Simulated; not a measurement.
Results of a calculation; reference values are marked as such.
Hs III, configuration [Rn] 5f14 6d5 7s1. Code: a radial shooting solver on a logarithmic mesh with Libxc functionals. Model: Dirac Kohn-Sham, revPBE, spin-unpolarised, spherical densities, finite nucleus; open shells fill j = l - 1/2 first; Fermi nuclear charge, rms radius 5.97 fm (estimated from 0.836 A^(1/3) + 0.57 fm).

Radial electron density D(r) = 4 pi r^2 rho(r):

| r (bohr) | D(r) (e/bohr) |
|---|---|
| 0.0006325 | 35.24 |
| 0.0007364 | 41.91 |
| 0.0008573 | 49.60 |
| 0.001006 | 58.87 |
| 0.001171 | 68.85 |
| 0.001363 | 79.97 |
| 0.0016 | 92.87 |
| 0.001863 | 106.1 |
| 0.002168 | 120.0 |
| 0.002545 | 135.1 |
| 0.002962 | 149.1 |
| 0.003476 | 162.8 |
| 0.004047 | 174.1 |
| 0.004711 | 182.7 |
| 0.005529 | 188.0 |
| 0.006436 | 188.9 |
| 0.007493 | 185.9 |
| 0.008793 | 179.1 |
| 0.01024 | 171.0 |
| 0.01192 | 163.6 |
| 0.01398 | 159.7 |
| 0.01628 | 162.4 |
| 0.01895 | 172.1 |
| 0.02224 | 188.3 |
| 0.02589 | 204.5 |
| 0.03014 | 215.5 |
| 0.03537 | 215.6 |
| 0.04118 | 204.6 |
| 0.04794 | 188.9 |
| 0.05626 | 179.1 |
| 0.06549 | 184.6 |
| 0.07686 | 203.2 |
| 0.08948 | 218.0 |
| 0.1042 | 213.8 |
| 0.1222 | 187.0 |
| 0.1423 | 158.6 |
| 0.1657 | 149.0 |
| 0.1944 | 160.6 |
| 0.2263 | 169.2 |
| 0.2635 | 153.3 |
| 0.3092 | 114.3 |
| 0.36 | 80.82 |
| 0.419 | 66.89 |
| 0.4918 | 66.81 |
| 0.5725 | 65.27 |
| 0.6665 | 56.21 |
| 0.7821 | 42.91 |
| 0.9105 | 31.82 |
| 1.06 | 23.46 |
| 1.244 | 16.71 |
| 1.448 | 11.61 |
| 1.699 | 7.541 |
| 1.978 | 4.823 |
| 2.303 | 2.957 |
| 2.703 | 1.627 |
| 3.146 | 0.8129 |
| 3.663 | 0.3442 |
| 4.298 | 0.1120 |
| 5.004 | 0.02964 |
| 5.825 | 0.005700 |
| 6.836 | 0.0006706 |

D(r) has 5 maxima, at r = 0.00618, 0.0327, 0.0939, 0.225, 0.516 bohr, and minima at 0.0142, 0.0576, 0.163, 0.447 bohr, inside which lie 2.20, 10.63, 30.36, 63.65 electrons.

The run behind this needed 0.17 s on one thread (processor not recorded).
